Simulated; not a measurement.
Results of a calculation; reference values are marked as such.
Species: Lu II. Configuration: [Kr] 4d10 4f14 5s2 5p4 6s2 5d2 (not the ground configuration).

Level of theory: scalar-relativistic Kohn-Sham, r2SCAN, spin-unpolarised, spherical densities, finite nucleus; meta-GGA in the generalised Kohn-Sham scheme; Fermi nuclear charge, rms radius 5.37 fm (a radial shooting solver on a logarithmic mesh with Libxc functionals).

Energy parts (hartree):
total: -14560.3414
kinetic: 15906.3235
electron-nucleus: -35841.0214
Hartree: 5674.3082
exchange-correlation: -299.9516

Orbitals (lengths in bohr, moments of r in powers of bohr; <r^-3> diverges for s and p1/2):
orbital  occ.  eigenvalue (hartree)  <r^-3>
1s          2             -2327.314       -
2s          2             -397.5466       -
2p          6             -349.7173   16860
3s          2             -90.86068       -
3p          6             -76.43618    3711
3d         10             -59.09429   483.3
4s          2             -18.73124       -
4p          6             -13.98005   838.7
4d         10              -7.74975   92.59
4f         14              -0.91674   14.08
5s          2              -2.82650       -
5p          4              -1.69155   113.0
5d          2              -0.42687   5.578
6s          2              -0.45285       -
6p          0              -0.25322   12.56

The highest occupied level is 5d at -11.616 eV. The electron density at the nucleus is 1.176e+06 e/bohr^3 (large components only). The density falls to 0.001 e/bohr^3 at r = 4.62 bohr.

Cost: the run behind this took 0.18 s (wall time) on one thread (processor not recorded).
